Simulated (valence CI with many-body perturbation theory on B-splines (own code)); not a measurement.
E1 transitions of Mt¹⁰³⁺

Level of theory: relativistic CI+MBPT: four valence electrons over a frozen Dirac-Fock core [He], a basis of 11 s, 11 p, 9 d, 7 f, 5 g, 2 h, 1 i functions for each j, with the one-electron correlation potential Σ1, the two-electron term Σ2, the three-electron term Σ3, Breit, model QED; selected CI, second order for the rest (own B-spline code, finite nucleus).

The last digits are not significant, and no measured levels were compared; by estimate large intervals hold to a few tenths of a per cent, small ones and those within an open d or f shell to about a per cent. Among the levels kept, up to 280 cm⁻¹ of a level comes from second order outside the variational space, and about a tenth of that is noise between levels of different J, which matters for small intervals.

Lines 51 to 100 of 207 in falling wavelength, among levels below 37146 eV, chosen from the strongest by gf and those to the six lowest levels. Wavelengths and rates use the calculated energies. Electric multipoles are in the length gauge, E1 and E2 with the static RPA response of the core. Weak lines are less certain than strong ones. Lines between different terms over intervals too small for the method are left out, as are lines whose strength nearly cancels. The highest levels of a list are the least certain.

Levels are named by their leading jj configuration (3d3/2^4 stands for four electrons in 3d with j = 3/2), which in mixed levels can hold well under half, so a name can repeat and another be missing. Letters in brackets count levels of one name in rising energy.

```
λ vac (nm)                   Upper                       Lower   A (s⁻¹)  S (a.u.)
     1.785   (2p1/2^2 2p3/2^2) J=0  (2s 2p1/2 2p3/2^2) J=1 [b]  3.17e+11  8.91e-04
     1.772   (2p1/2^2 2p3/2^2) J=0  (2s 2p1/2 2p3/2^2) J=1 [a]  1.34e+10  3.69e-05
     1.770  (2s 2p1/2^2 2p3/2) J=1      (2s^2 2p1/2 2p3/2) J=2  1.16e+11  9.51e-04
     1.759  (2s 2p1/2^2 3d5/2) J=3      (2s 2p1/2^2 3p3/2) J=2  1.24e+12  2.33e-02
     1.745  (2s 2p1/2^2 2p3/2) J=1      (2s^2 2p1/2 2p3/2) J=1  2.41e+10  1.89e-04
     1.740  (2s 2p1/2^2 3d5/2) J=2      (2s 2p1/2^2 3p3/2) J=1  1.23e+12  1.59e-02
     1.736  (2s^2 2p1/2 3d5/2) J=2      (2s^2 2p1/2 3p3/2) J=1  1.26e+12  1.62e-02
     1.729  (2s^2 2p1/2 3d5/2) J=3      (2s^2 2p1/2 3p3/2) J=2  1.36e+12  2.42e-02
     1.728  (2s^2 2p1/2 3d5/2) J=2      (2s^2 2p1/2 3p3/2) J=2  1.55e+11  1.97e-03
     1.701  (2s 2p1/2^2 3d5/2) J=2      (2s 2p1/2^2 3p3/2) J=2  1.49e+11  1.81e-03
     1.614   (2p1/2^2 2p3/2^2) J=2      (2s 2p1/2 2p3/2^2) J=3  2.08e+11  2.15e-03
     1.537   (2p1/2^2 2p3/2^2) J=2  (2s 2p1/2 2p3/2^2) J=2 [a]  5.72e+10  5.13e-04
     1.105  (2s 2p1/2^2 3d5/2) J=2      (2s^2 2p1/2 3d3/2) J=1  7.16e+09  2.39e-05
     1.102  (2s 2p1/2^2 3d5/2) J=3      (2s^2 2p1/2 3d3/2) J=2  5.63e+08  2.61e-06
     1.079  (2s 2p1/2^2 3d5/2) J=2      (2s^2 2p1/2 3d3/2) J=2  7.89e+07  2.45e-07
    0.5287  (2s^2 2p1/2 3p3/2) J=1      (2s 2p1/2^2 3p1/2) J=0  1.19e+11  2.61e-05
    0.5277  (2s^2 2p1/2 3p3/2) J=2      (2s 2p1/2^2 3p1/2) J=1  4.02e+10  1.46e-05
    0.5269  (2s^2 2p1/2 3p3/2) J=1      (2s 2p1/2^2 3p1/2) J=1  3.16e+10  6.85e-06
    0.4834  (2s^2 2p1/2 3d3/2) J=1         (2s 2p1/2^2 3s) J=0  9.25e+11  1.55e-04
    0.4729  (2s^2 2p1/2 3d3/2) J=2         (2s 2p1/2^2 3s) J=1  1.59e+10  4.14e-06
    0.4681  (2s^2 2p1/2 3d3/2) J=1         (2s 2p1/2^2 3s) J=1  1.50e+11  2.27e-05
    0.4257  (2s^2 2p1/2 3d3/2) J=1      (2s^2 2p1/2 3p1/2) J=0  4.45e+13  5.08e-03
    0.4170  (2s 2p1/2^2 3p3/2) J=1         (2s 2p1/2^2 3s) J=0  6.60e+13  7.08e-03
    0.4167  (2s 2p1/2^2 3d3/2) J=1      (2s 2p1/2^2 3p1/2) J=0  4.91e+13  5.27e-03
    0.4156  (2s 2p1/2^2 3d3/2) J=1      (2s 2p1/2^2 3p1/2) J=1  2.51e+13  2.67e-03
    0.4154  (2s 2p1/2^2 3d3/2) J=2      (2s 2p1/2^2 3p1/2) J=1  7.36e+13  1.30e-02
    0.4134  (2s^2 2p1/2 3d3/2) J=2      (2s^2 2p1/2 3p1/2) J=1  7.44e+13  1.30e-02
    0.4097  (2s^2 2p1/2 3d3/2) J=1      (2s^2 2p1/2 3p1/2) J=1  2.62e+13  2.67e-03
    0.4081  (2s^2 2p1/2 3p3/2) J=2         (2s^2 2p1/2 3s) J=1  1.08e+14  1.80e-02
    0.4076  (2s^2 2p1/2 3p3/2) J=1         (2s^2 2p1/2 3s) J=1  3.65e+13  3.66e-03
    0.4076  (2s 2p1/2^2 3p3/2) J=2         (2s 2p1/2^2 3s) J=1  1.08e+14  1.80e-02
    0.4074  (2s^2 2p1/2 3p3/2) J=1         (2s^2 2p1/2 3s) J=0  7.25e+13  7.26e-03
    0.4055  (2s 2p1/2^2 3p3/2) J=1         (2s 2p1/2^2 3s) J=1  3.71e+13  3.67e-03
    0.3834  (2s^2 2p1/2 3d5/2) J=2         (2s 2p1/2^2 3s) J=1  6.32e+11  8.78e-05
    0.3733  (2s 2p1/2^2 3p3/2) J=1      (2s^2 2p1/2 3p1/2) J=0  2.80e+12  2.15e-04
    0.3626  (2s 2p1/2^2 3p3/2) J=2      (2s^2 2p1/2 3p1/2) J=1  4.91e+10  5.78e-06
    0.3609  (2s 2p1/2^2 3p3/2) J=1      (2s^2 2p1/2 3p1/2) J=1  2.11e+11  1.47e-05
    0.3441  (2s 2p1/2^2 3d5/2) J=2      (2s 2p1/2^2 3p1/2) J=1  5.70e+10  5.73e-06
    0.3377  (2s 2p1/2^2 3d3/2) J=1         (2s^2 2p1/2 3s) J=1  3.03e+10  1.73e-06
    0.3375  (2s 2p1/2^2 3d3/2) J=2         (2s^2 2p1/2 3s) J=1  9.77e+10  9.27e-06
    0.3375  (2s 2p1/2^2 3d3/2) J=1         (2s^2 2p1/2 3s) J=0  1.57e+11  8.96e-06
    0.2889  (2s 2p1/2^2 3d5/2) J=2         (2s^2 2p1/2 3s) J=1  1.56e+10  9.25e-07
    0.1531  (2s 2p1/2^2 3p1/2) J=1       (2p1/2^2 2p3/2^2) J=0  1.23e+10  6.56e-08
    0.1510  (2s 2p1/2^2 3p1/2) J=1       (2p1/2^2 2p3/2^2) J=2  1.51e+10  7.68e-08
    0.1503  (2s^2 2p1/2 3p1/2) J=1  (2s 2p1/2 2p3/2^2) J=1 [b]  1.51e+10  7.58e-08
    0.1502  (2s^2 2p1/2 3p1/2) J=1  (2s 2p1/2 2p3/2^2) J=2 [b]  1.88e+10  9.45e-08
    0.1496  (2s^2 2p1/2 3p1/2) J=1      (2s 2p1/2 2p3/2^2) J=0  6.55e+09  3.25e-08
    0.1483  (2s^2 2p1/2 3p1/2) J=0  (2s 2p1/2 2p3/2^2) J=1 [b]  9.92e+09  1.60e-08
    0.1482  (2s^2 2p1/2 3p1/2) J=0  (2s 2p1/2 2p3/2^2) J=1 [a]  3.30e+10  5.30e-08
    0.1424     (2s 2p1/2^2 3s) J=0  (2s 2p1/2 2p3/2^2) J=1 [b]  7.45e+09  1.06e-08
```

Time and hardware: the calculation behind this needed 2.5 min of wall time on one thread of Arm Neoverse V2. The host was shared with other jobs, which can slow a run.
